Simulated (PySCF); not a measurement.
Geometry (Å), atoms numbered from 1 in this order:
```xyz
31

Si   -0.946   -0.006   -0.657
C    -0.949   -0.005    1.228
C    -0.533    1.136    1.933
C    -0.502    1.155    3.326
C    -0.890    0.026    4.047
C    -1.306   -1.118    3.368
C    -1.334   -1.130    1.973
H    -0.218    2.030    1.385
H    -0.174    2.055    3.853
H    -0.867    0.037    5.139
H    -1.612   -2.006    3.927
H    -1.665   -2.037    1.459
C     0.846    0.006   -1.250
C     1.913   -0.256   -0.377
C     3.231   -0.271   -0.834
C     3.507   -0.022   -2.177
C     2.461    0.242   -3.061
C     1.147    0.256   -2.599
H     1.710   -0.449    0.680
H     4.047   -0.478   -0.137
H     4.539   -0.032   -2.537
H     2.672    0.440   -4.116
H     0.340    0.467   -3.308
C    -1.820    1.533   -1.297
H    -1.884    1.523   -2.397
H    -1.284    2.448   -1.002
H    -2.845    1.592   -0.899
C    -1.805   -1.546   -1.310
H    -2.852   -1.600   -0.972
H    -1.285   -2.461   -0.984
H    -1.802   -1.540   -2.411
```

Relativity neglected, a single conformation, averaged over atoms made equivalent by symmetry, fast rotation or ring inversion, gas phase. PBE0/pcSseg-1 with gauge-including orbitals; geometry: PBE0-D3(BJ)/def2-SVP; PySCF 2.14.0 with density-fitted response routines.

δ = σ(ref) − σ, references computed at the same level: ¹³C and ¹H and ²⁹Si against TMS.

```tsv
atoms	nucleus	count	Hirshfeld charge	δ (ppm)
H10/H21	¹H	2	0.05	?
H8/H12/H19/H23	¹H	4	0.04	7.51
H9/H11/H20/H22	¹H	4	0.05	7.44
C3/C7/C14/C18	¹³C	4	-0.05	?
Si1	²⁹Si	1	0.39	-6.7
C2/C13	¹³C	2	-0.10	143.3
H25/H26/H27/H29/H30/H31	¹H	6	0.04	0.53
C24/C28	¹³C	2	-0.21	-1.5
C4/C6/C15/C17	¹³C	4	-0.05	?
C5/C16	¹³C	2	-0.05	134.9
```

Question: Complete the table.

Answer: 
- C3/C7/C14/C18: 140.8 ppm, carbon bonded to 2 C, H
- C4/C6/C15/C17: 133.2 ppm, carbon bonded to 2 C, H
- H10/H21: 7.46 ppm, hydrogen on a carbon bonded to 2 C

Shifts are as computed. Against solution values, carbons near 30 ppm lie about +2 ppm off and those near 130 ppm about +5 ppm (rms about the fit 1.9 ppm; single classes can miss by 10 ppm). Of 1328 compounds with measured shifts, 309 miss one by over three times the rms of a fit or turn the order of signals round; such compounds aren't used in these exercises. Signals without a measured value on file couldn't be tested in this way; 1H shifts scatter by 0.2 ppm about their fit, and single ones miss by 0.5 ppm.

Cost: the PBE0/pcSseg-1 NMR shielding run behind this (31 atoms in its input) took 86 s on 2 threads of Intel Xeon 6975P-C, with a peak memory of 2.6 GiB. The host was shared with other jobs, which can slow a run.
